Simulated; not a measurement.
PBE-D3(BJ) against CCSD(T) for ZnH2, multiplicity 3. Each level is taken at its own relaxed geometries (where no basis is named, def2-TZVP; correlated levels with the program's default frozen cores; DFT functionals carry a dispersion term only where D3 is named; B3LYP without a tag has the VWN-RPA local term).

The structure compared is the lowest at CCSD(T) among those that both levels reach and that pass the checks made (modes over 15 cm⁻¹, clear bonding, no singlet with degenerate open orbitals and, where defined, T1 under 0.022 for singlets or 0.03 for open shells and <S²> within 0.1 of the pure value). Its geometry at CCSD(T):

```xyz
3

Zn    -0.4251    -0.1174    -0.8814
H      0.3758    -0.7951     0.4757
H      0.0493     0.9124     0.4058
```
Charge 0, spin multiplicity 3.

| quantity | B3LYP/6-31G* | PBE-D3(BJ) | PBE0-D3(BJ) | MP2 | CCSD(T) | PBE-D3(BJ) − CCSD(T) |
|---|---|---|---|---|---|---|
| mean Zn–H bond (Å) | 1.689 | 1.712 | 1.714 | 1.684 | 1.715 | -0.003 |
| highest mode (cm⁻¹) | 1219 | 1203 | 1224 | 1249 | 1189 | +14 |
| harmonic zero-point energy (kcal/mol) | 4.20 | 4.09 | 4.13 | 4.10 | 3.92 | +0.16 |

The ab initio and DFT runs are unrestricted. Only some starts were tried; other isomers or loose complexes may lie lower. Modes are matched by rank, not by symmetry. 

CCSD(T) is a level with limits of its own, so these are differences from it and not errors. Atoms up to krypton are treated without relativity. Differences are taken before rounding.
Like structures have the same bonds, angles within 12° and torsions within 30°; open shells and d-metal species must also agree within 0.045 Å and 12 % in the top mode, and such a diatomic may not be both longer by over 0.015 Å and stiffer by over 3 % at one level, to screen out the grossest mismatches of electronic state.
The multiplicity was held at 3; other spin states were not compared, and one may lie lower.
MP2: The run left the line of its start without a push: numerical noise or an electronic solution of lower symmetry bent it.
MP2, CCSD(T): Frozen core orbitals: 5, fewer than the noble-gas cores hold.
Bonds are judged by distance (1.2 times the sum of covalent radii, 1.32 for bridging hydrogen, 1.5 where pieces are held stiffly; atoms across a flat four-ring of two O, N, S or halogen bridges, and doubly bridged s-block atoms, are not joined).
